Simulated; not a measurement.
Species: BH$_{2}$Br, charge 0, singlet. BH2Br (SMILES BBr).
B3LYP-D3(BJ)/def2-TZVP minimum from the program:
```xyz
4

B     -0.8258    -1.3009     0.2414
H     -0.4243    -2.0667     1.0495
H     -1.8110    -1.4546    -0.3960
Br     0.1818     0.2864    -0.0532
```

Wanted: atomisation energy (electronic, to ground-state atoms), in kcal/mol. Open shells are spin-unrestricted; no spin-orbit coupling. Cores are frozen in correlated methods (noble-gas shells, and filled d and f shells in the p block). No relativity. CBS(X,Y): correlation extrapolated as X^-3, Hartree-Fock from the larger set (Q,5: extrapolated as (X+1)exp(-9√X)). A bracket is a step between two methods taken in the basis named. For partners of very few electrons the exact lower level stands in for a higher one. Spin-orbit terms, left out, reach several kcal/mol for Br and I, and more for heavier atoms.

CCSD(T)/CBS(cc-pVQZ,cc-pV5Z) + [CCSDT(Q) - CCSD(T)]/cc-pVQZ + [CCSDTQ - CCSDT(Q)]/cc-pVDZ gives 282.1 kcal/mol.

Question: How far off this value is PBE/def2-TZVPD, in which direction, and which of these levels come nearer: r2SCAN/def2-TZVPD, B3LYP/def2-TZVPD, PBE0/def2-TZVPD, CCSD(T)/CBS(cc-pVQZ,cc-pV5Z)?

Answer: PBE gives 285.8 kcal/mol, 3.7 kcal/mol above it. Differences of the others: r2SCAN/def2-TZVPD 4.9; B3LYP/def2-TZVPD 0.7; PBE0/def2-TZVPD 1.8; CCSD(T)/CBS(cc-pVQZ,cc-pV5Z) -0.1 kcal/mol. Nearer than PBE: B3LYP/def2-TZVPD, PBE0/def2-TZVPD, CCSD(T)/CBS(cc-pVQZ,cc-pV5Z).
